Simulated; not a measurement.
Reaction (formal hydrolysis of the Si–N bond): `CO[SiH](N)[SiH3]` + H₂O → `CO[SiH](O)[SiH3]` + NH₃

Isolated molecules relaxed with PBE0-D4/def2-TZVP; ΔE leaves out vibrations. CBS: MP2 limit from def2 TZ/QZ plus the TZ coupled-cluster correction, frozen cores. This one scheme is used for every species. DFT in def2-TZVPP. B3LYP here is the variant with VWN-RPA as its local correlation; programs differ in this. One conformer a species, not always the lowest.

`CO[SiH](N)[SiH3]`:

Cartesian coordinates in Å:
```
C -1.729 -0.313 -1.102
O -1.459 -0.540 0.259
Si -0.077 -0.026 0.999
N 0.153 1.666 1.092
Si 1.817 -0.848 -0.125
H -2.666 -0.813 -1.356
H -1.836 0.756 -1.319
H -0.939 -0.719 -1.747
H -0.230 -0.548 2.377
H 0.599 2.192 0.359
H -0.388 2.254 1.704
H 2.977 -0.929 0.804
H 1.582 -2.199 -0.703
H 2.196 0.066 -1.243
```

H₂O:

Z-matrix (Å, degrees):
```
O
H 1 0.960
H 1 0.960 2 105.1
```

`CO[SiH](O)[SiH3]`:

```xyz
13

C    -0.933   -2.044   -0.606
O    -0.702   -0.654   -0.517
Si    0.577    0.007    0.269
O     0.541   -0.254    1.897
Si    0.478    2.287   -0.264
H    -1.694   -2.217   -1.369
H    -0.023   -2.584   -0.891
H    -1.292   -2.445    0.347
H     1.829   -0.675   -0.154
H    -0.140    0.193    2.402
H    -0.739    2.896    0.343
H     0.431    2.493   -1.736
H     1.669    2.996    0.279
```

NH₃:

Z-matrix (Å, degrees):
```
N
H 1 1.013
H 1 1.013 2 107.1
H 1 1.013 2 107.1 3 -114.5
```

(1) Is it downhill or uphill in electronic energy at CCSD(T)/CBS, and by how much? (Best estimate.)

(2) What do these levels give: PBE-D4, r2SCAN-D4, B3LYP-D4, ωB97M-V, r2SCAN, B3LYP, HF/def2-TZVPP, MP2/def2-TZVPP, SCS-MP2/def2-TZVPP, HF/def2-QZVPP, MP2/def2-QZVPP, HF/CBS(def2)? (An estimate is asked.)

Largest T1 diagnostic among the species: 0.012.

## Answers

(1) The calculation gave: Downhill: ΔE = -10.1 kcal/mol.

(2) The calculation gave: PBE-D4 -9.7, r2SCAN-D4 -10.9, B3LYP-D4 -10.7, ωB97M-V -10.5, r2SCAN -11.2, B3LYP -12.1, HF/def2-TZVPP -13.1, MP2/def2-TZVPP -10.5, SCS-MP2/def2-TZVPP -11.2, HF/def2-QZVPP -13.1, MP2/def2-QZVPP -10.1, HF/CBS(def2) -13.1 kcal/mol.

In def2-TZVPP, CCSD(T) changes the Hartree–Fock value by +2.4 kcal/mol (the triples alone add +0.3 kcal/mol) and MP2 changes it by +2.6 kcal/mol. The D4 term adds +1.3 kcal/mol with B3LYP and +0.8 kcal/mol with PBE0; it sums over pairs of atoms, weighted by their polarisabilities, and B3LYP, whose exchange is more repulsive, gets the larger term.

Wall times of runs on species here (3 to 14 atoms): B97M-V/def2-TZVPP single point (3 runs), 0.55 to 15 s each on 2 to 4 threads; PBE-D4/def2-TZVPP single point (4 runs), 0.25 to 3.6 s each on 2 to 4 threads, plus one NVIDIA H100 GPU for one of the runs; CCSD(T)/def2-QZVPP single point (2 runs), 1.4 to 10 s each on 2 threads; MP2/def2-QZVPP single point (2 runs), 5.5 to 38 s each on 2 to 4 threads, plus one NVIDIA H100 GPU for one of the runs. The processor was AMD EPYC 7R13 (where recorded). Some hosts and some GPUs were shared, so the times are rough. The program was a development build.
